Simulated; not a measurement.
One change: `CO[SiH](C)O[Si](O)(O)O` becomes `CO[Si](O)(O)O`.

PBE0-D4/def2-TZVP geometries, multiplicity 1. Each molecule was computed in one conformer, which needn't be the lowest.

```csv
property,`CO[SiH](C)O[Si](O)(O)O`
HOMO–LUMO gap (PBE/def2-TZVPP) / eV,6.17
HOMO energy (PBE/def2-TZVPP) / eV,-6.60
LUMO energy (PBE/def2-TZVPP) / eV,-0.43
LUMO energy (PBE0/def2-TZVPP) / eV,0.45
HOMO energy (ωB97M-V/def2-TZVPP) / eV,-10.48
size of the dipole moment (B3LYP/def2-TZVPP) / D,1.18
```

**Question.** Give the same properties after the change, and the shifts. (Best estimate.)

**Answer.** The calculation gave: 
| property | `CO[Si](O)(O)O` | shift |
| --- | --- | --- |
| HOMO–LUMO gap (PBE/def2-TZVPP) / eV | 6.18 | 0.01 |
| HOMO energy (PBE/def2-TZVPP) / eV | -6.64 | -0.04 |
| LUMO energy (PBE/def2-TZVPP) / eV | -0.46 | -0.03 |
| LUMO energy (PBE0/def2-TZVPP) / eV | 0.43 | -0.02 |
| HOMO energy (ωB97M-V/def2-TZVPP) / eV | -10.73 | -0.25 |
| size of the dipole moment (B3LYP/def2-TZVPP) / D | 0.24 | -0.94 |

Dipoles are sizes alone; their direction can turn.

B3LYP here is the variant with VWN-RPA as its local correlation; programs differ in this.

Positive LUMOs are unbound, so they and the gaps depend on the basis.

Wall times of runs on species here (12 to 19 atoms): PBE0-D4/def2-TZVPP single point (2 runs), 3.4 to 5.5 s each on 4 to 6 threads, plus one NVIDIA H100 GPU for one of the runs; PBE0-D4/def2-TZVP vibrational analysis, 3.2 min on 4 threads. The processor was Arm Neoverse V2 (where recorded). Some hosts and some GPUs were shared, and the program was a development build.
